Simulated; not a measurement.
A set of 12 reactions (group exchange), with CCSD(T)/CBS values in kJ/mol:

| reaction | ΔE |
| --- | --- |
| `C#[C][Al]([CH3])[F]` + CH₄ → `C#[C][Al]([CH3])[CH3]` + H–F | 195.1 |
| `BOC#N` + `N#C[SiH2]C#N` → `N#C[SiH](C#N)C#N` + `BO` | -122.8 |
| `C#[C][Hf]([OH])([F])[F]` + `C#C` → `C#[C][Hf]([F])([F])[C]#C` + H₂O | 105.5 |
| `C=CC[SiH](OC)OC` + `FC(F)Cl` → `CO[SiH](F)OC` + `C=CCC(F)Cl` | -193.1 |
| `C[C](=N)[AlH2]` + `ClC1(Cl)BO1` → `[AlH2][C]1(Cl)BO1` + `CC(=N)Cl` | -63.9 |
| `C[NH][AlH][OH]` + `C=CCF` → `C/C=C/CF` + `[NH2][AlH][OH]` | -55.9 |
| `NC([SiH3])[AsH2]` + `[InH3]` → `N[CH]([AsH2])[InH2]` + SiH₄ | 8.0 |
| `B[SiH2]C(O)F` + `O=C=CS` → `OC(F)[SiH2]S` + `BC=C=O` | -228.2 |
| `C[Se]CC#N` + `CCCC#N` → `N#CCCCCC#N` + `C[SeH]` | -6.2 |
| `OB([SiH3])CF` + `[CH3][SbH][CH3]` → `[CH3][Sb]([CH3])[SiH3]` + `OBCF` | -54.0 |
| `CC(Cl)BS` + `BOCF` → `BOCBS` + `CC(F)Cl` | 7.9 |
| `F[Si](F)(Cl)Br` + `[SiH3]Cl` → `F[Si](F)(Cl)[SiH2]Cl` + HBr | 98.7 |

Computed with an electronic-structure code on PBE0-D4/def2-TZVP structures; ΔE is electronic, products minus reactants. CCSD(T)/CBS adds triple-zeta CCSD(T) − MP2 to the extrapolated MP2 energy (def2 sets, frozen cores). This one scheme is used for every species. DFT in def2-TZVPP. B3LYP here is the variant with VWN-RPA as its local correlation; programs differ in this. Elements past krypton have def2 core potentials. For As, Br, Hf, In, Sb, Se outer-core shells are correlated without core-valence functions, which leaves a few kJ/mol of doubt a bond. Scalar relativity is left out up to krypton. Each species was taken in one conformer, which may not be the lowest.

Task: Give the mean, mean absolute and largest difference (level minus CCSD(T)/CBS, kJ/mol) for: r2SCAN-D4, ωB97X-V, ωB97M-V, B2PLYP, PBE0, B3LYP, CCSD/def2-TZVPP, CCSD(T)/def2-TZVPP, HF/def2-QZVPP, MP2/def2-QZVPP, SCS-MP2/def2-QZVPP, HF/CBS(def2), MP2/CBS(def2), CCSD/CBS(def2). (Best estimate.)

Result: Computed: 
```csv
level,mean,mean absolute,largest
r2SCAN-D4,1.7,6.9,16.7
ωB97X-V,5.0,7.0,14.9
ωB97M-V,3.3,4.8,14.0
B2PLYP,2.6,4.1,10.1
PBE0,3.0,6.2,19.2
B3LYP,4.2,7.1,16.6
CCSD/def2-TZVPP,2.8,3.3,9.0
CCSD(T)/def2-TZVPP,1.7,2.6,5.7
HF/def2-QZVPP,7.6,10.2,24.7
MP2/def2-QZVPP,-1.6,4.7,-11.1
SCS-MP2/def2-QZVPP,0.7,2.9,7.4
HF/CBS(def2),7.6,10.3,24.7
MP2/CBS(def2),-2.4,5.3,-12.1
CCSD/CBS(def2),1.1,2.1,4.2
```

The largest T1 diagnostic in the set is 0.017, for `BC=C=O` (customary mark 0.02).

CCSD(T)/CBS is a level of theory with its own doubt, and the functionals carry their triple-zeta basis error, so these figures describe this set and don't rank the functionals.

Wall times of runs on species here (2 to 20 atoms): PBE0-D4/def2-TZVPP single point (48 runs), 0.15 to 9.5 s each on 2 to 8 threads, plus one NVIDIA H100 GPU for 3 of the runs; B97M-V/def2-TZVPP single point (42 runs), 0.45 to 20 s each on 2 to 8 threads, plus one NVIDIA H100 GPU for 3 of the runs; MP2/def2-QZVPP single point (37 runs), 6 to 54 s each on 2 to 8 threads, plus one NVIDIA H100 GPU for 3 of the runs; PBE0-D4/def2-TZVP vibrational analysis (40 runs), 0.8 s to 6.4 min each on 2 to 8 threads, plus one NVIDIA H100 GPU for one of the runs. They ran on various AMD EPYC, Arm Neoverse and Intel Xeon processors (where recorded). Some hosts and some GPUs were shared, and the program was a development build.
